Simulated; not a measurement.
Computed with an electronic-structure code on PBE0-D4/def2-TZVP structures; ΔE is electronic, products minus reactants. CCSD(T)/CBS adds triple-zeta CCSD(T) − MP2 to the extrapolated MP2 energy (def2 sets, frozen cores). This one scheme is used for every species. DFT in def2-TZVPP. B3LYP here is the variant with VWN-RPA as its local correlation; programs differ in this. For Ga, Ge outer-core shells are correlated without core-valence functions, which leaves a few kJ/mol of doubt a bond. Scalar relativity is left out up to krypton. Each species was taken in one conformer, which may not be the lowest.

Consider the formal exchange of groups at a Ga–C bond: `C[CH2][GaH][CH3]` + `N#[C][GeH3]` → `[CH3][GaH][GeH2][C]#N` + ethane.

`C[CH2][GaH][CH3]`:

Cartesian coordinates in Å:
```
C 1.611 0.139 -0.738
C 0.293 -0.383 -1.297
Ga -1.250 -0.328 -0.058
C -1.080 0.358 1.783
H 1.930 -0.428 0.141
H 2.421 0.082 -1.471
H 1.532 1.185 -0.427
H 0.004 0.174 -2.197
H 0.398 -1.420 -1.636
H -2.657 -0.848 -0.555
H -0.069 0.694 2.017
H -1.364 -0.418 2.500
H -1.769 1.193 1.938
```

`N#[C][GeH3]`:

```xyz
6

N    -0.599    0.431    2.351
C    -0.319    0.230    1.252
Ge    0.149   -0.107   -0.583
H    -0.973    0.477   -1.441
H     0.259   -1.623   -0.742
H     1.484    0.592   -0.836
```

`[CH3][GaH][GeH2][C]#N`:

Cartesian coordinates in Å:
```
C 0.458 -0.686 1.838
Ga 0.848 0.764 0.582
Ge -0.279 0.784 -1.607
C -1.398 -0.793 -1.680
N -2.033 -1.754 -1.633
H -0.191 -1.444 1.399
H -0.030 -0.274 2.726
H 1.388 -1.155 2.171
H 1.844 1.940 0.890
H -1.244 1.955 -1.852
H 0.639 0.662 -2.835
```

`CC`:

```xyz
8

C    -0.562   -0.347    0.375
C     0.562    0.347   -0.375
H    -0.192   -1.208    0.938
H    -1.043    0.328    1.086
H    -1.333   -0.709   -0.309
H     0.192    1.208   -0.938
H     1.043   -0.328   -1.086
H     1.333    0.709    0.308
```

| level | ΔE (kJ/mol) | difference from CCSD(T)/CBS |
| --- | --- | --- |
| PBE-D4 | -76.8 | -10.0 |
| r2SCAN-D4 | -74.0 | -7.2 |
| PBE0-D4 | -76.2 | -9.4 |
| B3LYP-D4 | -75.7 | -8.9 |
| ωB97M-V | -69.4 | -2.6 |
| HF/def2-TZVPP | -72.8 | -6.0 |
| MP2/def2-TZVPP | -65.9 | 0.9 |
| HF/def2-QZVPP | -71.9 | -5.1 |
| HF/CBS(def2) | -71.8 | -5.0 |
| MP2/CBS(def2) | -65.0 | 1.8 |
| CCSD(T)/CBS | -66.8 | 0 |

Largest T1 diagnostic among the species: 0.013.

In def2-TZVPP, CCSD(T) changes the Hartree–Fock value by +5.0 kJ/mol (the triples alone add +0.6 kJ/mol) and MP2 changes it by +6.8 kJ/mol.

CCSD(T)/CBS has its own doubt, a few kJ/mol and more with outer-core shells, so smaller differences from it don't rank the levels.

Wall-clock times of runs on species here (6 to 13 atoms): PBE0-D4/def2-TZVPP single point (4 runs), 0.65 to 2.8 s each on 2 to 4 threads, plus one NVIDIA H100 GPU for one of the runs; B3LYP-D4/def2-TZVPP single point (4 runs), 0.9 to 4.5 s each on 2 to 4 threads, plus one NVIDIA H100 GPU for one of the runs; B97M-V/def2-TZVPP single point (3 runs), 1.8 to 8.5 s each on 2 to 4 threads; MP2/def2-QZVPP single point (3 runs), 6 to 24 s each on 2 to 4 threads, plus one NVIDIA H100 GPU for one of the runs; PBE0-D4/def2-TZVP relaxation (4 runs), 2.7 to 42 s each on 2 to 4 threads, plus one NVIDIA H100 GPU for one of the runs; CCSD(T)/def2-QZVPP single point, 4.8 min on 2 threads. They ran on AMD EPYC 7R13 or Arm Neoverse V1 (where recorded). Some hosts and some GPUs were shared, so the times are rough. The program was a development build.
